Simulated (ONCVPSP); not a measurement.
## revPBE ONCV dataset for chromium, scalar-relativistic all-electron reference.

ONCVPSP 4.0.1 input, shortened (lines: element, Z, core and valence counts, functional; n l f; lmax; l rc ep ncon nbas qcut; lloc lpopt rc5 dvloc0; l nproj debl; icmod fcfact rcfact), revPBE, scalar-relativistic:

```
  Cr 24.00    3    4  -102130      upf
    1    0    2.00
    2    0    2.00
    2    1    6.00
    3    0    2.00
    3    1    6.00
    3    2    5.00
    4    0    1.00
    2
    0    1.60    0.00    4    8    8.30
    1    1.30    0.00    4    7   13.40
    2    1.20    0.00    4    8   14.90
    2    5    1.20    0.00
    0    2    3.60
    1    1    1.70
    2    0    3.20
    0    0.00    0.00
```

Question: Estimate the cutoffs (Ha) at which the residual kinetic energy of the hardest occupied pseudo-wave falls to 1 and 0.1 mHa per electron.

Answer: 72 Ha and 84 Ha.

Question: Does the potential have ghost states?

Answer: No bound ghost flagged; GHOST(+) flagged for s at 178.0 eV.

Question: Which valence shell sets the plane-wave cutoff?

Answer: 3d: 72 Ha for 1 mHa per electron, against 34 Ha for 3p.

Its largest configuration-test error is -77 meV (3s1 3p6 3d5 4s1). 1 of 4 tests not solved or not reliable.

Timing: the ONCVPSP run behind this took 3.5 s (wall time) on one thread (processor not recorded).
